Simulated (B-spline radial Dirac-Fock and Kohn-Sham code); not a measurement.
These are calculated numbers from a radial B-spline solver; the model is ΔSCF Dirac-Fock with Breit, self-energy and vacuum polarisation, finite nucleus, configuration average. Free neutral atoms.

Question: Order these X-ray lines by photon energy, lowest first.
A. Sn Lβ6
B. Cl Kα2
C. I Lα1
D. Sb Lγ1
E. At Mζ1
F. Xe Lβ3

Answer: E (2023.9 eV), B (2621.1 eV), A (3783.5 eV), C (3938.5 eV), D (4349.8 eV), F (4515.6 eV).
